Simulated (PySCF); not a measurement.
This PySCF input asks for the NMR shieldings of `InChI=1S/C7H14Se/c1-3-7-4-5-8-6(7)2/h6-7H,3-5H2,1-2H3/t6-,7+/m0/s1`; the geometry comes from GFN2-xTB.

```python
import basis_set_exchange as bse
import numpy as np
from pyscf import gto, dft
from pyscf.prop import nmr

atoms = """
C    -2.046176   -1.575844   -0.211606
C    -0.651881   -1.175226   -0.681300
C    -0.070999    0.001250    0.107971
C    -0.800049    1.314420   -0.176595
C    -0.091144    2.417666    0.585570
Se    1.836078    2.091246    0.315022
C     1.405761    0.211672   -0.233586
C     2.348163   -0.766312    0.442112
H    -2.386553   -2.453874   -0.756111
H    -2.036488   -1.815174    0.849685
H    -2.763736   -0.776497   -0.378612
H    -0.683611   -0.913063   -1.741623
H     0.010595   -2.036539   -0.573903
H    -0.149533   -0.215257    1.179875
H    -0.761373    1.519661   -1.249412
H    -1.845913    1.263975    0.128761
H    -0.334799    3.415146    0.222801
H    -0.292422    2.363687    1.657024
H     1.546059    0.181081   -1.319365
H     2.138975   -1.784950    0.119730
H     3.381085   -0.533295    0.189050
H     2.237552   -0.714389    1.523661
"""
names = dict.fromkeys(["C", "Se", "H"], "pcSseg-1")
basis = {el: gto.basis.parse(bse.get_basis(n, elements=[el], fmt="nwchem")) for el, n in names.items()}
mol = gto.M(atom=atoms, basis=basis, charge=0, verbose=0)
mf = dft.RKS(mol, xc="PBE0")
mf.grids.level = 2
mf.grids.alignment = dft.numint.BLKSIZE   # the property module wants whole blocks of grid points
mf.conv_tol = 1e-9
mf.kernel()

calc = nmr.RKS(mf)   # GIAO
C = mf.mo_coeff
Co = C[:, mf.mo_occ > 0]
resp = mf.gen_response(singlet=True, hermi=2)
def vind(x):   # induced exchange potential for any number of trial vectors
    d = np.einsum("pi,xij,qj->xpq", C, 2 * x.reshape(-1, C.shape[1], Co.shape[1]), Co, optimize=True)
    return np.einsum("xpq,pi,qj->xij", resp(d - d.transpose(0, 2, 1)), C, Co, optimize=True).ravel()
mo1, _ = nmr.rhf.solve_mo1(calc, with_cphf=vind)
sigma = calc.kernel(mo1)
for i, s in enumerate(sigma):   # ppm
    w = np.linalg.eigvalsh((s + s.T) / 2)
    print("%2d %-2s iso %8.1f  s11 %8.1f  s22 %8.1f  s33 %8.1f" % (i, mol.atom_pure_symbol(i), w.mean(), *w))
```

Task: What does it print?

Result: 
```
 0 C  iso    169.9  s11    157.8  s22    164.8  s33    187.2
 1 C  iso    157.3  s11    140.6  s22    159.0  s33    172.3
 2 C  iso    128.9  s11    109.7  s22    128.1  s33    148.8
 3 C  iso    144.5  s11    117.1  s22    155.2  s33    161.2
 4 C  iso    152.7  s11    118.0  s22    164.1  s33    175.9
 5 Se iso   1436.6  s11    944.4  s22   1227.0  s33   2138.4
 6 C  iso    131.1  s11     86.0  s22    143.1  s33    164.1
 7 C  iso    164.3  s11    146.0  s22    161.8  s33    185.2
 8 H  iso     30.4  s11     25.4  s22     27.3  s33     38.5
 9 H  iso     30.9  s11     26.4  s22     29.1  s33     37.1
10 H  iso     30.6  s11     25.4  s22     30.4  s33     36.0
11 H  iso     30.8  s11     26.2  s22     30.4  s33     35.8
12 H  iso     30.0  s11     23.6  s22     31.6  s33     34.8
13 H  iso     30.6  s11     27.9  s22     30.1  s33     33.9
14 H  iso     30.3  s11     25.7  s22     29.3  s33     35.9
15 H  iso     29.4  s11     22.6  s22     29.3  s33     36.2
16 H  iso     29.0  s11     22.8  s22     26.3  s33     37.8
17 H  iso     28.6  s11     22.6  s22     26.3  s33     36.9
18 H  iso     28.5  s11     24.1  s22     27.8  s33     33.5
19 H  iso     30.1  s11     24.2  s22     28.7  s33     37.3
20 H  iso     30.1  s11     24.4  s22     28.1  s33     37.9
21 H  iso     30.6  s11     26.8  s22     28.6  s33     36.3
```

These numbers come from an equivalent density-fitted implementation of the same equations, which agrees with the script to about 0.01 ppm for H and up to a few tenths of a ppm for heavy atoms, so last digits may differ.

Relativistic effects, spin–orbit coupling among them, are left out; they matter for Se and for the light atoms bonded to it.

Size and cost of the density-fitted run: 230 basis functions, 96 s wall time on 1 thread of an Arm Neoverse N1, shared host; peak memory 1.1 GiB.
